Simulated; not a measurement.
Results of a calculation; reference values are marked as such.
Eu3+, 60 electrons, occupied as [Xe] 4f4 5f2 (not the ground configuration).

Level of theory: scalar-relativistic Kohn-Sham, BLYP, spin-unpolarised, spherical densities, finite nucleus; Fermi nuclear charge, rms radius 5.1115 fm (a radial shooting solver on a logarithmic mesh with Libxc functionals).

Energy parts (eV):
total: -294974.51
kinetic: 316005.81
electron-nucleus: -715555.07
Hartree: 111116.11
exchange-correlation: -6541.35

Orbitals (lengths in bohr, moments of r in powers of bohr; <r^-3> diverges for s and p1/2):
orbital  occ.  eigenvalue (eV)  <r^-3>
1s          2        -48426.66       -
2s          2        -8003.089       -
2p          6        -7137.724   10780
3s          2        -1810.410       -
3p          6        -1541.087    2245
3d         10        -1180.590   303.7
4s          2        -407.0462       -
4p          6        -317.8099   506.8
4d         10        -193.3089   57.97
4f          4         -57.5716   8.641
5s          2         -89.7553       -
5p          6         -65.6818   86.32
5d          0         -35.0386   6.771
5f          2         -13.3333  0.3920
6s          0         -28.4035       -

The highest occupied level is 5f at -13.333 eV. The configuration is held as typed, so some empty levels lie below it. Summed over all electrons, <r^2> = 60.12 bohr^2, which gives a Langevin (diamagnetic) susceptibility term of -47.6 x 10^-6 cm^3/mol. The electron density at the nucleus is 6.061e+05 e/bohr^3 (large components only). The density falls to 0.001 e/bohr^3 at r = 4.91 bohr.

Run time: the run behind this took 0.19 s (wall time) on one thread (processor not recorded).
